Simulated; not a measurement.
Reaction (substitution at a C–B bond): `CB(O)C=[Se]` + `CBN` → `CBNC=[Se]` + `CBO`

Computed with an electronic-structure code on PBE0-D4/def2-TZVP structures; ΔE is electronic, products minus reactants. CBS: MP2 limit from def2 TZ/QZ plus the TZ coupled-cluster correction, frozen cores. Functionals use def2-TZVPP. B3LYP here is the variant with VWN-RPA as its local correlation; programs differ in this. For Se outer-core shells are correlated without core-valence functions, which leaves a few kJ/mol of doubt a bond. Scalar relativity is left out up to krypton. Each species was taken in one conformer, which may not be the lowest.

CCSD(T)/CBS gives +6.9 kcal/mol.

(1) Another level gave +6.6 kcal/mol. Which?
A. HF/def2-TZVPP
B. MP2/def2-TZVPP
C. ωB97M-V/def2-TZVPP
D. B3LYP-D4/def2-TZVPP

Largest T1 diagnostic among the species: 0.017.

Answers

(1) B. MP2/def2-TZVPP 6.6, B3LYP-D4 3.5, ωB97M-V 5.3, HF/def2-TZVPP 1.1 kcal/mol.

In def2-TZVPP, CCSD(T) changes the Hartree–Fock value by +5.8 kcal/mol (the triples alone add +0.4 kcal/mol) and MP2 changes it by +5.5 kcal/mol.

CCSD(T)/CBS has its own doubt, a few kJ/mol and more with outer-core shells, so smaller differences from it don't rank the levels.

Wall times of runs on species here (8 to 11 atoms): PBE0-D4/def2-TZVPP single point (4 runs), 1.2 to 3 s each; CCSD(T)/def2-TZVPP single point (4 runs), 17 s to 3.7 min each. They ran on 2 to 4 threads of Arm Neoverse V2 (where recorded). Some hosts were shared, and the program was a development build.
